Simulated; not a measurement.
A set of 12 reactions (stannylene extrusion), with CCSD(T)/CBS values in kJ/mol:

| reaction | ΔE |
| --- | --- |
| `[NH2][SnH2][F]` → H₂ + `[NH2][Sn][F]` | -26.4 |
| `O[CH2][SnH]([F])[Cl]` → `[F][Sn][Cl]` + CH₃OH | -65.4 |
| `[NH2][SnH]([F])[Cl]` → H–F + `[NH2][Sn][Cl]` | 16.3 |
| `[CH3][Sn]([OH])([Cl])[Cl]` → `CCl` + `[OH][Sn][Cl]` | 130.8 |
| `[NH2][SnH]([F])[Cl]` → `[F][Sn][Cl]` + NH₃ | -39.4 |
| `[CH3][Sn]([OH])([Cl])[Cl]` → Cl₂ + `[CH3][Sn][OH]` | 399.8 |
| `[F][Sn]([F])([F])[SiH3]` → `[F][Sn][F]` + `F[SiH3]` | -84.9 |
| `C[O][SnH2][S]C` → `C[O][Sn][S]C` + H₂ | -12.2 |
| `[CH3][Sn]([OH])([Cl])[Cl]` → `[Cl][Sn][Cl]` + CH₃OH | 96.7 |
| `[NH2][SnH]([F])[Cl]` → HCl + `[NH2][Sn][F]` | 49.7 |
| `[F][SnH]([F])[O]C(F)(F)F` → `[F][Sn][F]` + `OC(F)(F)F` | -28.8 |
| `[SH][SnH2][SH]` → H₂ + `[SH][Sn][SH]` | -17.6 |

Computed with an electronic-structure code on PBE0-D4/def2-TZVP structures; ΔE is electronic, products minus reactants. CBS: MP2 limit from def2 TZ/QZ plus the TZ coupled-cluster correction, frozen cores. This one scheme is used for every species. DFT in def2-TZVPP. B3LYP here is the variant with VWN-RPA as its local correlation; programs differ in this. def2 core potentials past Kr. For Sn outer-core shells are correlated without core-valence functions, which leaves a few kJ/mol of doubt a bond. One conformer a species, not always the lowest.

Task: Give the mean, mean absolute and largest difference (level minus CCSD(T)/CBS, kJ/mol) for: r2SCAN-D4, B3LYP-D4, ωB97M-V, B2PLYP, r2SCAN, B3LYP, MP2/def2-TZVPP, SCS-MP2/def2-TZVPP, CCSD/def2-TZVPP, CCSD(T)/def2-TZVPP, HF/def2-QZVPP, MP2/def2-QZVPP, SCS-MP2/def2-QZVPP, MP2/CBS(def2). (Estimate.)

Result: The calculation gave: 
```csv
level,mean,mean absolute,largest
r2SCAN-D4,-2.1,4.3,-9.8
B3LYP-D4,-25.4,25.4,-38.7
ωB97M-V,-2.7,5.1,-12.1
B2PLYP,-20.2,20.2,-29.1
r2SCAN,-3.9,5.4,-12.7
B3LYP,-35.1,35.1,-54.2
MP2/def2-TZVPP,-2.1,5.0,-12.0
SCS-MP2/def2-TZVPP,-7.2,7.2,-18.7
CCSD/def2-TZVPP,0.8,5.0,10.8
CCSD(T)/def2-TZVPP,2.3,3.8,8.6
HF/def2-QZVPP,-0.2,14.2,-32.1
MP2/def2-QZVPP,-3.3,6.8,13.1
SCS-MP2/def2-QZVPP,-7.1,7.1,-15.6
MP2/CBS(def2),-4.3,8.2,14.9
```

The largest T1 diagnostic in the set is 0.017, for `[F][Sn][F]` (customary mark 0.02).

CCSD(T)/CBS is a level of theory with its own doubt, and the functionals carry their triple-zeta basis error, so these figures describe this set and don't rank the functionals.

Wall times of runs on species here (2 to 13 atoms): PBE0-D4/def2-TZVPP single point (26 runs), 0.05 to 7 s each on 2 to 4 threads, plus one NVIDIA H100 GPU for 2 of the runs; B97M-V/def2-TZVPP single point (21 runs), 0.15 to 18 s each on 2 to 4 threads; CCSD(T)/def2-QZVPP single point (13 runs), 0.15 to 87 s each on 2 to 4 threads, plus one NVIDIA H100 GPU for 3 of the runs; PBE0-D4/def2-TZVP vibrational analysis (20 runs), 0.15 s to 2.9 min each on 2 to 4 threads. They ran on various AMD EPYC, Arm Neoverse and Intel Xeon processors (where recorded). Some hosts and some GPUs were shared, so the times are rough. The program was a development build.
